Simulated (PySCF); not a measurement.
C4H12Ge, SMILES [CH3][Ge]([CH3])([CH3])[CH3]. Heavy atoms are numbered as in [CH3:1][Ge:2]([CH3:3])([CH3:4])[CH3:5]. Hydrogens are named by the atom that carries them.

Geometry: B3LYP-D3(BJ)/def2-SVP. The isomer is the one that the SMILES or the coordinates give; other isomers of the formula were not compared.

The numbers are results of PBE/def2-TZVP in PySCF, not measurements.

ESP charges are fitted to the potential on shells at 1.4 to 2.0 van der Waals radii. Atomic charges (e), one atom of each kind:

| atom | Mulliken | Löwdin | meta-Löwdin | IAO | ESP fit |
|---|---|---|---|---|---|
| C1 (CH3) | -0.47 | -0.48 | -0.56 | ? | -0.76 |
| Ge2 | 0.34 | 0.45 | 0.77 | ? | 1.11 |
| H on C1 | 0.13 | 0.12 | 0.12 | ? | 0.16 |

**Question.** Some entries are withheld; supply them. (An estimate is asked for; the answer gives what the named calculation found.)

**Answer.** 
- C1 (CH3), IAO: -0.69
- Ge2, IAO: 0.93
- H on C1, IAO: 0.15
